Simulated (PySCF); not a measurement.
Values are calculated unless marked as measured or tabulated.
C2H10GePSi

C2H10GePSi is a small molecule (built as: C site whose three back bonds go to CH3, GeH3, PHSiH3), neutral, doublet. The structure, one conformer, was relaxed in the gas phase by PBE0-D3(BJ)/def2-SVP. No frequency run checks that it is a minimum.

SMILES: C[C]([GeH3])P[SiH3]

```
atom   x (Å)   y (Å)   z (Å)
  C1   0.379   0.168   0.528
  C2  -0.342  -0.328   1.743
 Ge3   2.134  -0.515   0.094
  P4  -0.337   1.586  -0.322
 Si5  -1.868   0.453  -1.565
  H6  -0.123  -1.389   1.947
  H7  -0.041   0.239   2.646
  H8  -1.437  -0.221   1.661
  H9   3.233   0.181   0.928
 H10   2.183  -2.024   0.411
 H11   2.432  -0.277  -1.398
 H12   0.596   1.730  -1.394
 H13  -1.241  -0.647  -2.359
 H14  -2.570   1.397  -2.487
 H15  -2.863  -0.133  -0.618
```

EPR values by unrestricted B3LYP, IGLO-III on C P Si, def2-TZVP-core on Ge, pcH-1 on H (-core: s and p functions uncontracted, three tight s functions added).

Task: Predict g and the largest hyperfine couplings. Where does the spin sit?

Result: g = 2.0002, 2.0019, 2.0038. The spin sits on C1 (86 %, bonded to 1 C + 1 Ge + 1 P) by Mulliken populations.
| atom | isotope | isotropic (MHz) | dipolar, principal values (MHz) |
| --- | --- | --- | --- |
| C1 | 13C | 85.4 | -67.6, -65.9, 133.4 |
| P4 | 31P | 130.3 | -36.0, -12.9, 48.9 |
| Si5 | 29Si | -122.3 | -20.9, 9.8, 11.1 |
| H7 | 1H | 129.4 | -4.4, -2.7, 7.1 |
| H9 | 1H | 64.9 | -2.2, -2.1, 4.3 |
| H8 | 1H | 33.2 | -3.9, -3.3, 7.2 |

Task: How do the isotropic couplings move with BHandHLYP?

Result: C1 85.4 to 116.8 MHz, P4 130.3 to 85.0 MHz, Si5 -122.3 to -117.4 MHz, H7 129.4 to 131.4 MHz.

Hyperfine couplings lack scalar relativity, which matters from Cu on.

The 2 runs behind this took 8.8 min in all, one thread each of Arm Neoverse V1 on a shared host, launched as `OMP_NUM_THREADS=1 python cluster_run.py task.json out`.
